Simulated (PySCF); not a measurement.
Match the calculated data to a structure.

All candidates are C8H12.

- 13C NMR: chemical shifts (computed TMS as zero) by class: 140.2 (1 C), 139.5 (1 C), 136.7 (1 C), 136.5 (1 C), 134.8 (1 C), 124.4 (1 C), 37.9 (1 C), 22.1 (1 C) ppm [GIAO PBE0/pcSseg-1]
- Dipole: 0.63 D [PBE0/pcSseg-1]
- Rotational structure: rotational constants A, B, C: 6.966, 0.678, 0.660 GHz [GFN2-xTB]
- 1H NMR: chemical shifts (computed TMS as zero) by class: 7.03 (1 H), 6.22 (1 H), 5.82 (1 H), 5.58 (1 H), 5.52 (1 H), 5.51 (1 H), 5.44 (1 H), 3.00 (2 H), 1.83 (3 H) ppm [GIAO PBE0/pcSseg-1]

The electronic properties come from PySCF, for the isolated species, density fitting. Levels stand in brackets. Isolated species at its GFN2-xTB geometry (one conformer only). NMR classes are plain means over equivalent atoms (diastereotopic ones count apart unless rotation or inversion swaps them), as if these changed places fast.

Problem. Which candidate is it?
A. `CC[C@@H]1[C@H]2C[C@@H]3[C@H]2[C@@H]31`
B. `C=C(CC)[C@H]1[C@@H]2C[C@@H]21`
C. `C#CCC1CCCC1`
D. `C=CC(=C)/C=C\CC`
E. `C=C/C=C\C/C=C/C`

Solution. E. It is `C=C/C=C\C/C=C/C`. Numbering: `[CH2:1]=[CH:2]/[CH:3]=[CH:4]\[CH2:5]/[CH:6]=[CH:7]/[CH3:8]`. Its formula, C8H12, gives 3 degrees of unsaturation: 0 rings and 3 π bonds in the structure found. 8 carbons fall into 8 classes; from least to most shielded: alkene CH carbon [C4] (140.2 ppm), alkene CH carbon [C2] (139.5 ppm), alkene CH carbon [C6] (136.7 ppm), alkene CH carbon [C3] (136.5 ppm), alkene CH carbon [C7] (134.8 ppm), terminal =CH2 carbon [C1] (124.4 ppm), allylic carbon [C5] (37.9 ppm), allylic carbon [C8] (22.1 ppm). Hydrogen classes from least to most shielded: 1 H on an alkene CH carbon, C2 (7.03 ppm), 1 H on an alkene CH carbon, C3 (6.22 ppm), 1 H on an alkene CH carbon, C7 (5.82 ppm), 1 H on an alkene CH carbon, C4 (5.58 ppm), 1 H on an alkene CH carbon, C6 (5.52 ppm), 1 H on a terminal =CH2 carbon, C1 (5.51 ppm), 1 H on a terminal =CH2 carbon, C1 (5.44 ppm), 2 H on an allylic carbon, C5 (3.00 ppm, a mean of values up to 0.8 ppm apart in this geometry), 3 H on an allylic carbon, C8 (1.83 ppm). The optimised geometry has point group C1 and is an asymmetric top.

The others, at the same levels:
- `C=CC(=C)/C=C\CC` fails: its computed 13C shifts are 154.3 (1 C), 147.2 (1 C), 145.4 (1 C), 133.9 (1 C), 124.5 (1 C), 124.1 (1 C), 27.5 (1 C), 16.3 (1 C) ppm, 1H shifts are 6.80 (1 H), 6.38 (1 H), 5.98 (1 H), 5.73 (1 H), 5.50 (1 H), 5.49 (1 H), 5.24 (1 H), 2.06 (2 H), 0.96 (3 H) ppm and rotational constant A is 2.742 GHz (against 6.966 GHz).
- `C=C(CC)[C@H]1[C@@H]2C[C@@H]21` fails: it has 7 carbon classes against 8; its computed 13C shifts are 159.0 (1 C), 119.4 (1 C), 47.8 (1 C), 37.3 (1 C), 26.4 (1 C), 15.8 (1 C), 4.1 (2 C) ppm, 1H shifts are 5.24 (1 H), 5.14 (1 H), 2.15 (2 H), 1.80 (2 H), 1.27 (1 H), 1.15 (3 H), 1.13 (1 H), 0.23 (1 H) ppm and rotational constant A is 3.624 GHz (against 6.966 GHz).
- `C#CCC1CCCC1` fails: it has 6 carbon classes against 8; its computed 13C shifts are 88.8 (1 C), 75.7 (1 C), 38.9 (1 C), 33.7 (2 C), 31.8 (2 C), 26.4 (1 C) ppm, 1H shifts are 2.45 (2 H), 2.07 (1 H), 1.81 (2 H), 1.77 (2 H), 1.75 (2 H), 1.59 (2 H), 1.26 (1 H) ppm and rotational constant A is 3.339 GHz (against 6.966 GHz).
- `CC[C@@H]1[C@H]2C[C@@H]3[C@H]2[C@@H]31` fails: its computed 13C shifts are 53.9 (1 C), 42.1 (1 C), 37.8 (1 C), 34.8 (1 C), 29.6 (1 C), 25.9 (1 C), 20.6 (1 C), 14.2 (1 C) ppm, 1H shifts are 2.95 (1 H), 2.65 (1 H), 1.89 (1 H), 1.87 (1 H), 1.86 (1 H), 1.77 (1 H), 1.76 (1 H), 1.60 (1 H), 1.56 (1 H), 1.04 (3 H) ppm and rotational constant A is 4.946 GHz (against 6.966 GHz).

Each candidate is one conformer, not necessarily the lowest. Dipoles, sizes and rotational constants follow the conformer. The torsions of the flexible species, by atom-mapped SMILES:
- `[CH2:1]=[CH:2]/[CH:3]=[CH:4]\[CH2:5]/[CH:6]=[CH:7]/[CH3:8]`: C1–C2–C3–C4 178°, C3–C4–C5–C6 113°, C4–C5–C6–C7 116°
- `[CH2:1]=[CH:2][C:3](=[CH2:4])/[CH:5]=[CH:6]\[CH2:7][CH3:8]`: C1–C2–C3–C4 -176°, C2–C3–C5–C6 82°, C5–C6–C7–C8 -121°
- `[CH2:1]=[C:2]([CH2:3][CH3:4])[C@H:5]1[C@@H:6]2[CH2:7][C@H:8]12`: C1–C2–C3–C4 -117°, C1–C2–C5–C6 -116°
- `[CH3:1][CH2:2][C@@H:3]1[C@H:4]2[CH2:5][C@@H:6]3[C@H:7]2[C@H:8]13`: C1–C2–C3–C4 -77°

The conformers of `C#CCC1CCCC1` aren't listed.

Time and hardware: 7 timed runs behind this (inputs of 20 atoms) took 27 to 99 s of wall time each (median 40 s), on one thread of various Arm Neoverse and Intel Xeon processors (where recorded). Some hosts were shared with other jobs.
